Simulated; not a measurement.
`C[BH][SnH2][GaH2]` + `[NH2][AlH2]` → `CB[NH][AlH2]` + `[GaH2][SnH3]`  (cleavage of the B–Sn bond)

Gas-phase electronic energies from the program, PBE0-D4/def2-TZVP geometries. CCSD(T)/CBS is the MP2 limit (def2-TZVPP, def2-QZVPP) plus CCSD(T) − MP2 in def2-TZVPP, frozen cores. This one scheme is used for every species. DFT in def2-TZVPP. B3LYP here is the variant with VWN-RPA as its local correlation; programs differ in this. Elements past krypton have def2 core potentials. For Ga, Sn outer-core shells are correlated without core-valence functions, which leaves a few kJ/mol of doubt a bond. Scalar relativity is left out up to krypton. Each species was taken in one conformer, which may not be the lowest. Close contacts that the SMILES don't draw, and that count in the energies: H···Al 1.95 Å in `CB[NH][AlH2]`.

| level | ΔE (kJ/mol) |
| --- | --- |
| B3LYP | -119.1 |
| CCSD(T)/def2-SVP | -145.2 |

Q: What does CCSD(T)/CBS give? (An estimate is asked.)

A: The calculation gave: -115.8 kJ/mol. The listed levels differ from it by -3.3, -29.4 kJ/mol.

Largest T1 diagnostic among the species: 0.014.

From BLYP to BHLYP (50 % exact exchange), in def2-TZVPP and without D4, ΔE moves by −8.5 kJ/mol. Leaving LDA and LC-ωPBE aside and taking each functional with its dispersion term where it has one, the values, not all of them listed here, spread over 18.9 kJ/mol, from B97M-V to BLYP-D4. LDA lies −16.8 kJ/mol from PBE without D4.

CCSD(T)/CBS has its own doubt, a few kJ/mol and more with outer-core shells, so smaller differences from it don't rank the levels.

Wall-clock times of runs on species here (6 to 12 atoms): BLYP-D4/def2-TZVPP single point (4 runs), 1.7 to 10 s each on 2 threads, plus one NVIDIA H100 GPU for one of the runs; PBE0-D4/def2-TZVP vibrational analysis (4 runs), 46 s to 3.1 min each on 2 threads, plus one NVIDIA H100 GPU for one of the runs. They ran on AMD EPYC 7R13 or Arm Neoverse V2 (where recorded). Some hosts and some GPUs were shared, and the program was a development build.
